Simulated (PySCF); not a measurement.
Two species compared at the same levels of theory.

First species: C₅H₉PS.
SMILES: `S=[P@@]1(CC)C(C)=C1`

Second species: isobutane, C4H10.
InChI=1S/C4H10/c1-4(2)3/h4H,1-3H3

Levels: wB97X-D/def2-SVPD for dipole moment, HOMO energy, LUMO energy, HOMO–LUMO gap, static isotropic polarisability and electronic spatial extent ⟨r²⟩ about the centre of nuclear charge; TDDFT wB97X-D/def2-SVPD for lowest singlet excitation; TDA wB97X-D/def2-SVPD for lowest triplet excitation (Tamm–Dancoff). Geometries: GFN2-xTB. All species are isolated and taken at one optimised geometry, non-relativistic unless stated. Electronic properties by PySCF.

The conformers computed, where there is a choice (atom-mapped SMILES and torsion angles):
- `[CH3:1][CH2:2][P@@:3]1(=[S:4])[CH:5]=[C:6]1[CH3:7]`: C1–C2–P3–S4 55°

Values for the first species:

- Dipole moment: 5.01 D
- HOMO energy: -8.03 eV
- LUMO energy: 1.21 eV
- HOMO–LUMO gap: 9.24 eV
- Lowest singlet excitation: 4.81 eV
- Lowest triplet excitation (Tamm–Dancoff): 4.43 eV
- Static isotropic polarisability: 104.9 au
- Electronic spatial extent ⟨r²⟩ about the centre of nuclear charge: 1222 bohr²

(1) Estimate the same properties for the second species, and the change in each.

Answers

(1) 
```tsv
property	first	second	second less first
dipole moment	5.01 D	0.13 D	-4.88 D
HOMO energy	-8.03 eV	-10.99 eV	-2.96 eV
LUMO energy	1.21 eV	2.45 eV	+1.24 eV
HOMO–LUMO gap	9.24 eV	13.44 eV	+4.20 eV
lowest singlet excitation	4.81 eV	9.16 eV	+4.35 eV
lowest triplet excitation (Tamm–Dancoff)	4.43 eV	8.98 eV	+4.55 eV
static isotropic polarisability	104.9 au	51.2 au	-53.7 au
electronic spatial extent ⟨r²⟩ about the centre of nuclear charge	1222 bohr²	350 bohr²	-872 bohr²
```

On the first: The polarisability is 15.54 Å³ as a volume (1 au = 0.148185 Å³), or 1.50 au for each of the 70 electrons. In wavenumbers S1 is 38800 cm⁻¹ (1 eV = 8065.54 cm⁻¹).

On the second: The dipole matches unit charges of opposite sign 0.03 Å apart (1 e·Å = 4.8032 D). No computed singlet falls in the visible range (750 to 380 nm, 1.65 to 3.26 eV); S1 lies 5.90 eV above its blue end.

Run times: of two timed runs behind this (TDDFT wB97X-D/def2-SVPD; inputs of 14 to 16 atoms), the shorter took 14 s of wall time and the longer 1.9 min, on one thread of AMD EPYC (where recorded). Some hosts were shared with other jobs.
